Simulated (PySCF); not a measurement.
Members of one family of related compounds. Method used: TDDFT B3LYP/def2-SVPD, vertical, gas phase, core orbitals frozen in the response, def2 core potentials past Kr in PySCF. Geometries: PBE0-D3(BJ)/def2-SVP; one conformer of each isolated species. Triplets are in the Tamm–Dancoff approximation. 'Strongest' means the level of largest summed f among the lowest 10 singlets; it needn't be the same kind of state in each. Atoms past krypton carry core potentials; spin–orbit coupling is left out.

Question: Rank by computed lowest triplet energy, highest first.
A. Hf(C5H4CN)Cl3 (`N#C[c-]12->[Hf+]345([Cl])([Cl])([Cl])<-[cH]([cH]->3[cH]->41)[cH]->52`)
B. Hf(C5H4vinyl)Cl3 (`C=C[c-]12->[Hf+]345([Cl])([Cl])([Cl])<-[cH]([cH]->3[cH]->41)[cH]->52`)
C. Hf(C5H4CCH)Cl3 (`C#C[c-]12->[Hf+]345([Cl])([Cl])([Cl])<-[cH]([cH]->3[cH]->41)[cH]->52`)
D. Hf(C5H4F)Cl3 (`F[c-]12->[Hf+]345([Cl])([Cl])([Cl])<-[cH]([cH]->3[cH]->41)[cH]->52`)
E. Hf(boratabenzene)Cl3 (`[Cl][Hf+]12345([Cl])([Cl])<-[bH-]6[cH]->1[cH]->2[cH]->3[cH]->4[cH]->56`)

Answer: D (4.19 eV), A (3.99 eV), C (3.61 eV), E (3.37 eV), B (3.24 eV).

| SMILES | T1 (eV) | LUMO (eV) | S1 (eV) | first f ≥ 0.01 (nm) | f (S1) | f (strongest) | S1 mainly |
| --- | --- | --- | --- | --- | --- | --- | --- |
| F[c-]12->[Hf+]345([Cl])([Cl])([Cl])<-[cH]([cH]->3[cH]->41)[cH]->52 | 4.19 | -2.18 | 4.60 | 261 | 0.005 | 0.03 | H→L (90%) |
| N#C[c-]12->[Hf+]345([Cl])([Cl])([Cl])<-[cH]([cH]->3[cH]->41)[cH]->52 | 3.99 | -2.70 | 4.64 | 265 | 0.002 | 0.07 | H-1→L (64%) |
| C#C[c-]12->[Hf+]345([Cl])([Cl])([Cl])<-[cH]([cH]->3[cH]->41)[cH]->52 | 3.61 | -2.28 | 4.32 | 285 | 0.008 | 0.11 | H→L+1 (88%) |
| [Cl][Hf+]12345([Cl])([Cl])<-[bH-]6[cH]->1[cH]->2[cH]->3[cH]->4[cH]->56 | 3.37 | -2.79 | 3.99 | 311 | 0.027 | 0.03 | H→L (93%) |
| C=C[c-]12->[Hf+]345([Cl])([Cl])([Cl])<-[cH]([cH]->3[cH]->41)[cH]->52 | 3.24 | -2.23 | 4.17 | 297 | 0.015 | 0.12 | H→L+1 (77%) |

H and L stand for HOMO and LUMO.

- `F[c-]12->[Hf+]345([Cl])([Cl])([Cl])<-[cH]([cH]->3[cH]->41)[cH]->52`: for S1 the Löwdin share of hafnium is at most 13% in HOMO and 50% in LUMO (ligand-to-metal charge transfer by this measure).
- `N#C[c-]12->[Hf+]345([Cl])([Cl])([Cl])<-[cH]([cH]->3[cH]->41)[cH]->52`: for S1 the Löwdin share of hafnium is at most 16% in HOMO-1 and 39% in LUMO.
- `C#C[c-]12->[Hf+]345([Cl])([Cl])([Cl])<-[cH]([cH]->3[cH]->41)[cH]->52`: for S1 the Löwdin share of hafnium is at most 10% in HOMO and 52% in LUMO+1 (ligand-to-metal charge transfer by this measure).
- `[Cl][Hf+]12345([Cl])([Cl])<-[bH-]6[cH]->1[cH]->2[cH]->3[cH]->4[cH]->56`: for S1 the Löwdin share of hafnium is at most 13% in HOMO and 33% in LUMO.
- `C=C[c-]12->[Hf+]345([Cl])([Cl])([Cl])<-[cH]([cH]->3[cH]->41)[cH]->52`: for S1 the Löwdin share of hafnium is at most 10% in HOMO and 52% in LUMO+1.

Run times: 5 timed runs behind this (TDDFT B3LYP/def2-SVPD; inputs of 14 to 18 atoms) took 3.2 to 18 min of wall time each (median 12 min), on one thread of AMD EPYC or Arm Neoverse V1. The hosts were shared with other jobs, which can slow a run.
